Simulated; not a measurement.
`[F][Al]([Cl])[GeH3]` + CH₃OH → `O[CH2][Al]([F])[Cl]` + GeH₄  (formal exchange of groups at the Al–Ge bond)

Gas-phase electronic energies from the program, PBE0-D4/def2-TZVP geometries. CCSD(T)/CBS adds triple-zeta CCSD(T) − MP2 to the extrapolated MP2 energy (def2 sets, frozen cores). This one scheme is used for every species. DFT in def2-TZVPP. HSE06 is defined as in plane-wave codes. For Ge outer-core shells are correlated without core-valence functions, which leaves a few kJ/mol of doubt a bond. Scalar relativity is left out up to krypton. One conformer a species, not always the lowest.

```
   level  ΔE (eV)
HSE06-D4     0.57
 ωB97X-V     0.50
    BLYP     0.51
   BHLYP     0.55
```

Q: What does CCSD(T)/CBS give? (An estimate is asked.)

A: The calculation gave: +0.56 eV. The listed levels differ from it by 0.01, -0.06, -0.05, -0.01 eV.

Largest T1 diagnostic among the species: 0.012.

In def2-TZVPP, CCSD(T) changes the Hartree–Fock value by −0.04 eV (the triples alone add −0.01 eV) and MP2 changes it by −0.06 eV. From BLYP to BHLYP (50 % exact exchange), in def2-TZVPP and without D4, ΔE moves by +0.03 eV. Leaving LDA and LC-ωPBE aside and taking each functional with its dispersion term where it has one, the values, not all of them listed here, spread over 0.11 eV, from B97M-V to HSE06-D4. LDA lies −0.06 eV from PBE without D4.

CCSD(T)/CBS has its own doubt, a few kJ/mol and more with outer-core shells, so smaller differences from it don't rank the levels.

Wall times of runs on species here (5 to 8 atoms): PBE0-D4/def2-TZVPP single point (4 runs), 0.7 to 4.7 s each on 2 threads; PBE0-D4/def2-TZVP vibrational analysis (4 runs), 17 s to 2.9 min each on 2 threads, plus one NVIDIA H100 GPU for one of the runs. They ran on AMD EPYC 7R13 or Arm Neoverse V1 (where recorded). Some hosts and some GPUs were shared, so the times are rough. The program was a development build.
